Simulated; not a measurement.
Starting geometry of a relaxation: C4H4S2 (intended: SMILES Cc1c(S)c1=S), all coordinates scaled by 1.40.

```xyz
10

C     -2.2402    -0.6398     0.0835
C     -0.3532     0.2001    -0.1641
C      1.5593    -0.0056    -0.3307
S      3.5829    -1.4718    -0.3703
C      0.7622     1.7480    -0.4611
S      0.9781     4.0015    -0.7664
H     -2.1275    -1.9200     0.9558
H     -3.1752     0.3832     0.7849
H     -2.8278    -1.0102    -1.3056
H      3.8414    -1.2854     1.5739
```
Charge 0, spin multiplicity 1.

### Question
Describe the outcome of relaxing it with PBE0-D3(BJ)/def2-TZVP, restricted as run.

### Answer
After 26 energy evaluations the energy has fallen by 2212.5 kJ/mol and the intended bonds are there. Against the start: Newly counted as bonds: C1–C2 (2.08 → 1.47 Å), C1–H7 (1.55 → 1.09 Å), C1–H8 (1.55 → 1.09 Å), C1–H9 (1.55 → 1.09 Å), C2–C3 (1.93 → 1.34 Å), C2–C5 (1.93 → 1.40 Å), C3–S4 (2.50 → 1.70 Å), C3–C5 (1.93 → 1.42 Å), and likewise S4–H10 and C5–S6. The end point (Cs): minimum.

Final geometry:
Bond lengths (Å): C1–C2 1.465, C1–H7 1.090, C1–H8 1.093, C1–H9 1.093, C2–C3 1.343, C2–C5 1.402, C3–S4 1.695, C3–C5 1.418, S4–H10 1.346, C5–S6 1.620; angles (°): C2–C1–H7 111.9, C2–C1–H8 109.6, C2–C1–H9 109.6, H7–C1–H8 109.3, H7–C1–H9 109.3, H8–C1–H9 106.9, C1–C2–C3 149.4, C1–C2–C5 148.4, C3–C2–C5 62.2, C2–C3–S4 149.6, C2–C3–C5 61.0, S4–C3–C5 149.5, C3–S4–H10 95.0, C2–C5–C3 56.9, C2–C5–S6 153.8, C3–C5–S6 149.4.

Bonds are judged by distance (1.2 times the sum of covalent radii, 1.32 for bridging hydrogen, 1.5 where pieces are held stiffly; atoms across a flat four-ring of two O, N, S or halogen bridges, and doubly bridged s-block atoms, are not joined).
